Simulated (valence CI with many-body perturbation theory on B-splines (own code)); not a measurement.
# Forbidden lines of Lv45+

Level of theory: valence CI with perturbative core correlation (CI+MBPT): three valence electrons over a frozen Dirac-Fock core [Xe] 4f14, radial functions for each j: 9 s, 9 p, 10 d, 8 f, 5 g, 3 h, 1 i, with the one-electron correlation potential Σ1, the two-electron term Σ2, the three-electron term Σ3, Breit, model QED; selected CI, second order for the rest (own B-spline code, finite nucleus).

The last digits are not significant, and no measured levels were compared; by estimate large intervals hold to a few tenths of a per cent, small ones and those within an open d or f shell to about a per cent. The list stops below the first excitations out of the core. Only levels of the ground parity were solved; by the run's estimate the other parity begins above the list, which can be wrong where configurations are misplaced. The start configuration was taken from a lighter ion of the sequence.

Lines 1 to 37 of 37 in falling wavelength, among levels below 1158700 cm⁻¹, chosen from the decays that carry over 1 % of a level's rate. Wavelengths and rates use the calculated energies. Electric multipoles are in the length gauge, E1 and E2 with the static RPA response of the core. S is in atomic units (e²a₀⁴ for E2 and M2, e²a₀⁶ for E3), for M1 in squared Bohr magnetons. Weak lines are less certain than strong ones. Lines between different terms over intervals too small for the method are left out, as are lines whose strength nearly cancels. The highest levels of a list are the least certain.

Levels are named by their leading jj configuration (3d3/2^4 stands for four electrons in 3d with j = 3/2), which in mixed levels can hold well under half, so a name can repeat and another be missing. Letters in brackets count levels of one name in rising energy.

```
λ vac (Å)                      Upper                      Lower  Type   A (s⁻¹)  S (a.u.)
     3353      (5d3/2^2 5d5/2) J=9/2  (5d3/2^2 5d5/2) J=5/2 [a]    E2  1.10e-04  4.17e-04
     3239      (5d3/2^2 5d5/2) J=7/2  (5d3/2^2 5d5/2) J=5/2 [a]    M1  2.80e+02  2.82e+00
     1211  (5d3/2^2 5d5/2) J=5/2 [b]      (5d3/2^2 5d5/2) J=3/2    M1  9.92e+02  3.92e-01
    296.6  (5d3/2 5d5/2^2) J=3/2 [a]  (5d3/2^2 5d5/2) J=5/2 [b]    M1  6.85e+04  2.65e-01
    289.0  (5d3/2 5d5/2^2) J=5/2 [a]  (5d3/2^2 5d5/2) J=5/2 [b]    M1  3.33e+05  1.79e+00
    266.8  (5d3/2 5d5/2^2) J=7/2 [b]  (5d3/2^2 5d5/2) J=5/2 [b]    M1  1.06e+05  5.97e-01
    266.1  (5d3/2 5d5/2^2) J=5/2 [b]  (5d3/2^2 5d5/2) J=5/2 [b]    M1  3.69e+05  1.55e+00
    265.2  (5d3/2 5d5/2^2) J=7/2 [a]      (5d3/2^2 5d5/2) J=7/2    M1  3.86e+05  2.14e+00
    260.8  (5d3/2^2 5d5/2) J=5/2 [a]            (5d3/2^3) J=3/2    M1  1.21e+06  4.76e+00
    254.5      (5d3/2 5d5/2^2) J=9/2      (5d3/2^2 5d5/2) J=7/2    M1  4.34e+05  2.65e+00
    253.9      (5d3/2 5d5/2^2) J=9/2      (5d3/2^2 5d5/2) J=9/2    M1  7.61e+05  4.62e+00
    251.5      (5d3/2^2 5d5/2) J=3/2            (5d3/2^3) J=3/2    M1  9.30e+05  2.20e+00
    247.6  (5d3/2 5d5/2^2) J=3/2 [a]      (5d3/2^2 5d5/2) J=1/2    M1  2.32e+05  5.23e-01
    245.2  (5d3/2 5d5/2^2) J=7/2 [a]  (5d3/2^2 5d5/2) J=5/2 [a]    M1  1.63e+06  7.13e+00
    242.8  (5d3/2 5d5/2^2) J=5/2 [a]      (5d3/2^2 5d5/2) J=7/2    M1  4.19e+04  1.33e-01
    242.5      (5d3/2 5d5/2^2) J=1/2      (5d3/2^2 5d5/2) J=1/2    M1  1.39e+06  1.47e+00
    241.9      (5d3/2^2 5d5/2) J=1/2            (5d3/2^3) J=3/2    M1  3.43e+05  3.60e-01
    241.9      (5d3/2^2 5d5/2) J=1/2            (5d3/2^3) J=3/2    E2  1.11e+04  1.64e-02
    241.4      (5d3/2^2 5d5/2) J=7/2            (5d3/2^3) J=3/2    E2  4.36e+03  2.55e-02
    238.2  (5d3/2 5d5/2^2) J=3/2 [a]      (5d3/2^2 5d5/2) J=3/2    M1  1.32e+06  2.65e+00
    238.0     (5d3/2 5d5/2^2) J=11/2      (5d3/2^2 5d5/2) J=9/2    M1  4.51e+05  2.71e+00
    233.6      (5d3/2 5d5/2^2) J=1/2      (5d3/2^2 5d5/2) J=3/2    M1  9.31e+04  8.80e-02
    233.3  (5d3/2 5d5/2^2) J=5/2 [a]      (5d3/2^2 5d5/2) J=3/2    M1  7.84e+05  2.22e+00
    231.8  (5d3/2 5d5/2^2) J=3/2 [b]  (5d3/2^2 5d5/2) J=5/2 [b]    M1  6.83e+05  1.26e+00
    230.5  (5d3/2 5d5/2^2) J=3/2 [a]  (5d3/2^2 5d5/2) J=5/2 [a]    M1  5.53e+05  1.00e+00
    226.9  (5d3/2 5d5/2^2) J=7/2 [b]      (5d3/2^2 5d5/2) J=7/2    M1  2.47e+05  8.57e-01
    226.4  (5d3/2 5d5/2^2) J=5/2 [b]      (5d3/2^2 5d5/2) J=7/2    M1  3.33e+05  8.60e-01
    226.4  (5d3/2 5d5/2^2) J=7/2 [b]      (5d3/2^2 5d5/2) J=9/2    M1  1.84e+05  6.33e-01
    225.9  (5d3/2 5d5/2^2) J=5/2 [a]  (5d3/2^2 5d5/2) J=5/2 [a]    M1  1.29e+05  3.32e-01
    212.1  (5d3/2 5d5/2^2) J=7/2 [b]  (5d3/2^2 5d5/2) J=5/2 [a]    M1  2.96e+04  8.38e-02
    211.6  (5d3/2 5d5/2^2) J=5/2 [b]  (5d3/2^2 5d5/2) J=5/2 [a]    M1  2.82e+04  5.93e-02
    208.3  (5d3/2^2 5d5/2) J=5/2 [b]            (5d3/2^3) J=3/2    M1  7.67e+04  1.54e-01
    208.3  (5d3/2^2 5d5/2) J=5/2 [b]            (5d3/2^3) J=3/2    E2  4.82e+03  1.01e-02
    201.1  (5d3/2 5d5/2^2) J=3/2 [b]      (5d3/2^2 5d5/2) J=7/2    E2  1.16e+04  1.36e-02
    200.8  (5d3/2 5d5/2^2) J=3/2 [b]      (5d3/2^2 5d5/2) J=1/2    M1  1.38e+04  1.66e-02
    194.6  (5d3/2 5d5/2^2) J=3/2 [b]      (5d3/2^2 5d5/2) J=3/2    M1  8.50e+04  9.29e-02
    189.4  (5d3/2 5d5/2^2) J=3/2 [b]  (5d3/2^2 5d5/2) J=5/2 [a]    M1  1.61e+05  1.62e-01
```

The calculation behind this took 78 s of wall time on one thread of Arm Neoverse V1. The host was shared with other jobs, which can slow a run.
